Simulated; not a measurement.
All-electron atom: Md3+ in [Rn] 5f12. Calculated with a radial shooting solver on a logarithmic mesh with Libxc functionals: Dirac Kohn-Sham, LDA (Slater exchange, Perdew-Wang correlation), spin-unpolarised, spherical densities, finite nucleus; open shells are shared between the two j in proportion to 2j + 1; Fermi nuclear charge, rms radius 5.89 fm (estimated from 0.836 A^(1/3) + 0.57 fm).

Unscreened Slater integrals over Kohn-Sham orbitals (cm^-1). Large and small components are both included. Empty in this configuration: 7s1/2.

\begin{tabular}{lr}
integral & value \\ \hline
F0(5f7/2,5f7/2) & 190170 \\
F2(5f7/2,5f7/2) & 93954 \\
F4(5f7/2,5f7/2) & 61281 \\
F6(5f7/2,5f7/2) & 44986 \\
F0(5f7/2,5f5/2) & 193000 \\
F2(5f7/2,5f5/2) & 95427 \\
F4(5f7/2,5f5/2) & 62287 \\
G2(5f7/2,5f5/2) & 95254 \\
G4(5f7/2,5f5/2) & 62195 \\
G6(5f7/2,5f5/2) & 45680 \\
F0(5f7/2,6p3/2) & 142340 \\
F2(5f7/2,6p3/2) & 59694 \\
G2(5f7/2,6p3/2) & 36074 \\
G4(5f7/2,6p3/2) & 26977 \\
F0(5f7/2,6p1/2) & 161400 \\
G4(5f7/2,6p1/2) & 39194 \\
F0(5f7/2,7s1/2) & 86542 \\
G3(5f7/2,7s1/2) & 5587.4 \\
F0(5f5/2,5f5/2) & 195960 \\
F2(5f5/2,5f5/2) & 97054 \\
F4(5f5/2,5f5/2) & 63419 \\
F0(5f5/2,6p3/2) & 143380 \\
F2(5f5/2,6p3/2) & 58935 \\
G2(5f5/2,6p3/2) & 34183 \\
G4(5f5/2,6p3/2) & 25783 \\
F0(5f5/2,6p1/2) & 162960 \\
G2(5f5/2,6p1/2) & 52232 \\
F0(5f5/2,7s1/2) & 86806 \\
G3(5f5/2,7s1/2) & 5290.0 \\
F0(6p3/2,6p3/2) & 123540 \\
F2(6p3/2,6p3/2) & 67666 \\
F0(6p3/2,6p1/2) & 133180 \\
G2(6p3/2,6p1/2) & 66145 \\
F0(6p3/2,7s1/2) & 82050 \\
G1(6p3/2,7s1/2) & 12387 \\
F0(6p1/2,6p1/2) & 146800 \\
F0(6p1/2,7s1/2) & 84161 \\
G1(6p1/2,7s1/2) & 6588.1 \\
F0(7s1/2,7s1/2) & 69008 \\
\end{tabular}

The run behind this took 0.29 s on one thread (processor not recorded).
